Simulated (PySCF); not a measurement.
The aim was a calculation of H8N3Si3, charge +1, singlet, at a GFN2-xTB geometry (a state made from the parent by changing its charge) with MP2/STO-3G (PySCF).

PySCF was given this input:
```python
from pyscf import gto, scf, mp

mol = gto.Mole()
mol.atom = '''
    N     0.622998   -1.540362    0.082508
    Si    1.739642   -0.325330   -0.188978
    N     1.114053    1.225504   -0.168911
    Si   -0.602852    1.733003    0.009285
    N    -1.496396    0.255264   -0.127573
    Si   -1.160190   -1.396052    0.273509
    H     0.950289   -2.494756    0.133325
    H     3.130920   -0.594439   -0.434348
    H     1.747636    2.003855   -0.284121
    H    -0.887524    2.576302   -1.144453
    H    -0.674031    2.357173    1.327842
    H    -2.470034    0.410446   -0.340960
    H    -1.738564   -2.265472   -0.742995
    H    -1.415671   -1.738631    1.670112
'''
mol.basis = 'sto-3g'
mol.charge = 1
mol.spin = 0
mol.verbose = 4
mol.build()

mf = scf.RHF(mol)
mf.max_cycle = 2
mf.kernel()

pt = mp.MP2(mf)
pt.kernel()
print('E(MP2) = %.10f' % pt.e_tot)
```

Output, abridged:

```

nuclear repulsion = 458.306941743383
number of shells = 32
number of NR pGTOs = 150
number of NR cGTOs = 50
basis = sto-3g
ecp = {}

******** <class 'pyscf.scf.hf.RHF'> ********
method = RHF
initial guess = minao
damping factor = 0
level_shift factor = 0
DIIS = <class 'pyscf.scf.diis.CDIIS'>
diis_start_cycle = 1
diis_space = 8
diis_damp = 0
SCF conv_tol = 1e-09
SCF conv_tol_grad = None
SCF max_cycles = 2
direct_scf = True
direct_scf_tol = 1e-13
Set gradient conv threshold to 3.16228e-05
Initial guess from minao.
init E= -1023.27642809915
  HOMO = -0.300036190918323  LUMO = 0.0840219203965226  gap/eV = 10.45075
cycle= 1 E= -1022.60631809437  delta_E= 0.67  |g|= 0.525  |ddm|= 4.63
  HOMO = -0.344613436773235  LUMO = 0.0391980781226635  gap/eV = 10.44404
cycle= 2 E= -1022.69525469074  delta_E= -0.0889  |g|= 0.194  |ddm|= 1.01
SCF not converged.
SCF energy = -1022.69525469074

******** <class 'pyscf.mp.mp2.RMP2'> ********
nocc = 35, nmo = 50
Init E(MP2) = -0.289540070709149
cycle = 1  E_corr(MP2) = -0.289526359557686  dE = 1.37111515e-05  norm(t2) = 0.0082939
cycle = 2  E_corr(MP2) = -0.289688461093964  dE = -0.000162101536  norm(t2) = 0.000397878
cycle = 3  E_corr(MP2) = -0.289689961773325  dE = -1.50067936e-06  norm(t2) = 2.69553e-05
cycle = 4  E_corr(MP2) = -0.289690283050955  dE = -3.2127763e-07  norm(t2) = 2.00225e-06
cycle = 5  E_corr(MP2) = -0.289690279986231  dE = 3.06472381e-09  norm(t2) = 1.00518e-07
E(RMP2) = -1022.98494497072  E_corr = -0.289690279986231
E(SCS-RMP2) = -1022.99828248138  E_corr = -0.303027790641399
E_corr(same-spin) = -0.0514621677023979
E_corr(oppo-spin) = -0.238228112283833
E(MP2) = -1022.9849449707
```

Problem. What went wrong, and how is it mended?

Solution. The correlated step ran on an unconverged SCF. The run doesn't converge: `SCF not converged.`. Mend: converge the SCF first.
```diff
 mf = scf.RHF(mol)
-mf.max_cycle = 2
 mf.kernel()
```
The mended run converges to -1022.98449 Eh.
